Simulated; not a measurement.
A set of 12 reactions (redistribution), with CCSD(T)/CBS values in kJ/mol:

```tsv
reaction	ΔE
`CNB(F)[SiH2]Cl` + `C[SiH](N)S` → `NB(F)[SiH2]Cl` + `CN[SiH](C)S`	12.8
`C#C[SiH](F)Cl` + `F[CH2][GeH2][SH]` → `C#C[SiH](F)CF` + `[SH][GeH2][Cl]`	21.5
`[CH3][SnH]([OH])[SH]` + `C[SiH2][SiH](F)F` → `[CH3][SnH]([F])[SH]` + `C[SiH2][SiH](O)F`	3.8
`BB1CN1` + `[F][AlH][O][SiH3]` → `[BH2][AlH][O][SiH3]` + `FB1CN1`	119.0
`F[B]([AlH2])[SiH3]` + `C[NH][AlH2]` → `[AlH2][NH][AlH2]` + `CB(F)[SiH3]`	-241.6
`[CH3][SnH]([OH])[Br]` + `BC1CC1` → `[OH][SnH2][Br]` + `BC1(C)CC1`	41.7
`C#[C][GeH2][C]#C` + `BCCl` → `C#[C][GeH2][Cl]` + `BCC#C`	-99.8
`[CH3][AlH][SiH2][AlH2]` + `BC(B)C` → `B[CH](B)[AlH2]` + `[CH3][AlH][SiH2]C`	-100.2
`BO[SiH2]C#C` + `C[Se][GeH2][F]` → `BO[SiH2][GeH2][F]` + `C#C[Se]C`	133.7
`C[B](C)[AlH2]` + `O[Si](F)(F)CCl` → `O[Si](F)([AlH2])CCl` + `CB(C)F`	-41.4
`CB(O)Br` + `O[CH2][Zn][F]` → `CB(O)CO` + `[F][Zn][Br]`	-77.8
`CC[SiH]([SiH3])Cl` + `CO[Si](O)(F)F` → `O[Si](F)(F)[SiH3]` + `CC[SiH](Cl)OC`	13.4
```

Isolated molecules relaxed with PBE0-D4/def2-TZVP; ΔE leaves out vibrations. CCSD(T)/CBS adds triple-zeta CCSD(T) − MP2 to the extrapolated MP2 energy (def2 sets, frozen cores). This one scheme is used for every species. DFT in def2-TZVPP. B3LYP here is the variant with VWN-RPA as its local correlation; programs differ in this. Elements past krypton have def2 core potentials. For Br, Ge, Se, Sn outer-core shells are correlated without core-valence functions, which leaves a few kJ/mol of doubt a bond. Scalar relativity is left out up to krypton. Each species was taken in one conformer, which may not be the lowest. Close contacts that the SMILES don't draw, and that count in the energies: H···Al 2.01 Å in `B[CH](B)[AlH2]`; Cl···Al 2.57 Å in `O[Si](F)([AlH2])CCl`.

**Question.** Give the mean, mean absolute and largest difference (level minus CCSD(T)/CBS, kJ/mol) for: PBE-D4, B3LYP-D4, ωB97X-V, ωB97M-V, B2PLYP, PBE, r2SCAN, B3LYP, HF/def2-TZVPP, SCS-MP2/def2-TZVPP, CCSD/def2-TZVPP, HF/def2-QZVPP, MP2/CBS(def2), CCSD/CBS(def2). (An estimate is asked.)

**Answer.** Computed: 
```
             level  mean  mean absolute  largest
            PBE-D4  -1.9            9.8     27.2
          B3LYP-D4  -1.5            5.7     12.7
           ωB97X-V  -3.0            5.3     -8.0
           ωB97M-V  -3.5            4.5     -7.3
            B2PLYP  -0.7            3.2     10.5
               PBE  -1.4            9.8     27.4
            r2SCAN  -1.6            5.0     15.7
             B3LYP  -0.8            5.8     12.4
     HF/def2-TZVPP  -2.0           12.2    -35.4
SCS-MP2/def2-TZVPP   0.3            2.5      9.4
   CCSD/def2-TZVPP   0.0            2.6      8.1
     HF/def2-QZVPP  -2.2           12.7    -39.6
     MP2/CBS(def2)   0.0            5.0    -14.0
    CCSD/CBS(def2)  -0.1            2.0     -6.6
```

The largest T1 diagnostic in the set is 0.016, for `O[CH2][Zn][F]` (customary mark 0.02).

CCSD(T)/CBS is a level of theory with its own doubt, and the functionals carry their triple-zeta basis error, so these figures describe this set and don't rank the functionals.

Wall times of runs on species here (3 to 15 atoms): PBE-D4/def2-TZVPP single point (48 runs), 1.1 to 16 s each on 2 to 4 threads, plus one NVIDIA H100 GPU for 3 of the runs; B3LYP-D4/def2-TZVPP single point (48 runs), 1.9 to 15 s each on 2 to 4 threads, plus one NVIDIA H100 GPU for 3 of the runs; B97M-V/def2-TZVPP single point (39 runs), 3 to 17 s each on 2 to 4 threads, plus one NVIDIA H100 GPU for one of the runs; CCSD(T)/def2-QZVPP single point (2 runs), 15 to 18 s each on one NVIDIA H100 GPU, with 2 threads; PBE0-D4/def2-TZVP relaxation (48 runs), 8 s to 2.9 min each on 2 to 4 threads, plus one NVIDIA H100 GPU for 4 of the runs; PBE0-D4/def2-TZVP vibrational analysis (38 runs), 23 s to 4.8 min each on 2 to 4 threads, plus one NVIDIA H100 GPU for one of the runs. They ran on various AMD EPYC, Arm Neoverse and Intel Xeon processors (where recorded). Some hosts and some GPUs were shared, so the times are rough. The program was a development build.
